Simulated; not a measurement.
All-electron atom: the calcium ion Ca4+ in [Ne] 3s2 3p4.

All-electron calculation, scalar-relativistic Kohn-Sham, LDA (Slater exchange, Perdew-Wang correlation), spin-polarised, spherical densities, finite nucleus; open shells are filled with parallel spins first; Fermi nuclear charge, rms radius 3.4776 fm. Program: a radial shooting solver on a logarithmic mesh with Libxc functionals.

Energy parts (eV):
| part | energy |
|---|---|
| total | -18331.328 |
| kinetic | 18448.013 |
| electron-nucleus | -42710.165 |
| Hartree | 6821.681 |
| exchange-correlation | -890.857 |

Orbitals (lengths in bohr, moments of r in powers of bohr):
| orbital | occ. | eigenvalue (eV) | <r^2> | <1/r> | <r^4> |
|---|---|---|---|---|---|
| 1s up | 1 | -3998.210 | 0.007977 | 19.70 | 0.0001638 |
| 1s down | 1 | -3997.463 | 0.007975 | 19.70 | 0.0001638 |
| 2s up | 1 | -471.0619 | 0.1578 | 4.041 | 0.04411 |
| 2s down | 1 | -470.2973 | 0.1574 | 4.042 | 0.04385 |
| 2p up | 3 | -392.9127 | 0.1328 | 3.953 | 0.03668 |
| 2p down | 3 | -391.9695 | 0.1325 | 3.954 | 0.03644 |
| 3s up | 1 | -98.6245 | 1.372 | 1.284 | 2.925 |
| 3s down | 1 | -95.6511 | 1.389 | 1.277 | 3.017 |
| 3p up | 3 | -78.6869 | 1.549 | 1.183 | 3.901 |
| 3p down | 1 | -75.8314 | 1.580 | 1.173 | 4.094 |

The highest occupied level is 3p down at -75.831 eV. For comparison, the ionisation energy in NIST's Atomic Spectra Database is 84.3 eV (semi-empirical). In exact Kohn-Sham theory the highest level is minus the ionisation energy, but local and semilocal functionals leave it too shallow, through self-interaction and a potential that decays too fast; potentials with the right tail come closer. Spin moment in Bohr magnetons: 2. Summed over all electrons, <r^2> = 10.11 bohr^2, which gives a Langevin (diamagnetic) susceptibility term of -8.01 x 10^-6 cm^3/mol. The electron density at the nucleus is 6155 e/bohr^3 (large components only). The spin density at the nucleus is -0.2226 e/bohr^3 (1s -0.5390, 2s -0.0506, 3s 0.3670).

Time and hardware: the calculation behind this took 0.1 s on one thread (processor not recorded).
